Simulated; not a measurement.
The germanium ion Ge18+, configuration [Ne] 3s2 4s2 (not the ground configuration). All-electron calculation, scalar-relativistic Kohn-Sham, PBE, spin-unpolarised, spherical densities, point nucleus. Program: a radial shooting solver on a logarithmic mesh with Libxc functionals.

Normalised radial functions P(r) = r R(r), r in bohr:

```
   r/bohr * 2s, o 3s (the largest magnitude, 2.27, reaches the edge; | marks zero, & curves that meet)
  0.00414                             | o  *
 0.005263                             |  o  *
  0.00669                             |   o   *
 0.008505                             |   o    *
  0.01081                             |    o    *
  0.01374                             |     o     *
  0.01747                             |     o      *
  0.02221                             |     o       *
  0.02846                             |     o      *
  0.03618                             |    o      *
    0.046                             |  o    *
  0.05848                             o *
  0.07434                        * o  |
   0.0945               *      o      |
   0.1201       *           o         |
   0.1527  *               o          |
   0.1957  *                   o      |
   0.2488       *                     o
   0.3163              *              |        o
   0.4021                     *       |                o
   0.5111                          *  |                  o
   0.6498                            *|              o
    0.826                             *       o
     1.05                             *  o
    1.346                             *o
    1.711                             &
    2.175                             &
    2.765                             &
```

2s: eigenvalue -2109.7 eV, 1 radial node at r = 0.0629 bohr, <r> = 0.207 bohr, 90 % of the charge inside 0.319 bohr. 3s: eigenvalue -759.97 eV, 2 radial nodes at r = 0.0604, 0.249 bohr, <r> = 0.522 bohr, 90 % of the charge inside 0.758 bohr.

Time and hardware: the run behind this took 0.07 s of wall time on one thread (processor not recorded).
